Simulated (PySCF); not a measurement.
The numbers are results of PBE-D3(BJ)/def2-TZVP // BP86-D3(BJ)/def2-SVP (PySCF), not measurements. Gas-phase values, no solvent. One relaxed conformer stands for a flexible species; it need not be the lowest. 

Reference species: [Mo(NH2)6] (neutral, multiplicity 1).

```json
{
 "LUMO": "-2.45 eV",
 "HOMO–LUMO gap": "2.46 eV",
 "coordination_number": "6"
}
```

Changed species: [Mo(NH2)3(CH3)3] (3 of 6 NH2 replaced by CH3; the reference has 0 of 6 NH2 replaced by CH3).

Problem. Predict the effect on the LUMO, HOMO–LUMO gap and coordination number.

Solution. the LUMO falls by 0.73 eV, to -3.18 eV; the HOMO–LUMO gap falls by 0.18 eV, to 2.28 eV; the coordination number stays essentially unchanged.
